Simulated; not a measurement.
Initial-state core-level shifts of the fermium ion Fm3+ when its valence configuration changes from [Rn] 5f11. Calculated with a radial shooting solver on a logarithmic mesh with Libxc functionals: scalar-relativistic Kohn-Sham, PBE, spin-polarised, spherical densities, finite nucleus; open shells are filled with parallel spins first (spin-orbit coupling, left out, can overturn this in heavy ions); Fermi nuclear charge, rms radius 5.89 fm (estimated from 0.836 A^(1/3) + 0.57 fm). Shifts are changes of the shell-averaged eigenvalues in eV (positive: less bound); the change of the density at the nucleus, which sets a Mossbauer isomer shift, is in e/bohr^3, on a base of 1.368e+07.

\begin{tabular}{lrrrrr}
valence & 2p & 4s & 4p & 6p & density at nucleus \\ \hline
5f10 6d1 & -6.121 & -6.466 & -6.449 & -2.971 & +183 \\
5f9 6d2 & -12.481 & -13.202 & -13.161 & -5.818 & +383 \\
5f8 6d2 7s1 & -21.414 & -22.466 & -22.396 & -10.555 & +1296 \\
5f10 7p1 & -9.839 & -10.124 & -10.106 & -6.361 & +206 \\
5f9 6d1 7s1 & -14.718 & -15.374 & -15.333 & -7.757 & +1039 \\
5f9 6d1 7p1 & -16.314 & -16.973 & -16.932 & -9.262 & +408 \\
5f10.5 6d0.5 & -3.029 & -3.198 & -3.190 & -1.501 & +90 \\
5f10 7s1 & -8.227 & -8.513 & -8.496 & -4.839 & +793 \\
5f8 6d2 7p1 & -22.999 & -24.059 & -23.987 & -12.051 & +624 \\
\end{tabular}

Cost: 10 timed runs behind this needed 0.36 to 0.38 s of wall time each (median 0.37 s), on one thread (processor not recorded).
